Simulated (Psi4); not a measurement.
Psi4 was given this input:
```
memory 2 GB

molecule {
0 2
  C     0.00333613   -0.16861170   -1.16204150
  C    -0.00051194    0.02587429    0.17832093
  N    -0.00381510    0.19281948    1.32887713
  H     0.93232340   -0.24906440   -1.69689616
  H    -0.92256280   -0.24424744   -1.70292033
}

set basis pcseg-1
set reference uks

energy('blyp')
print_variables()
```

### Question
What does this run give for the number of basis functions, total energy, dipole moment, <S^2>, nuclear repulsion energy?

### Answer

| Quantity | Value |
|---|---|
| number of basis functions | 52 |
| total energy | -132.0330 Eh |
| dipole moment | 3.24 D |
| <S^2> | 0.758 |
| nuclear repulsion energy | 53.5277 Eh |

These values belong to the state on which the SCF converged, which isn't shown to be the lowest.
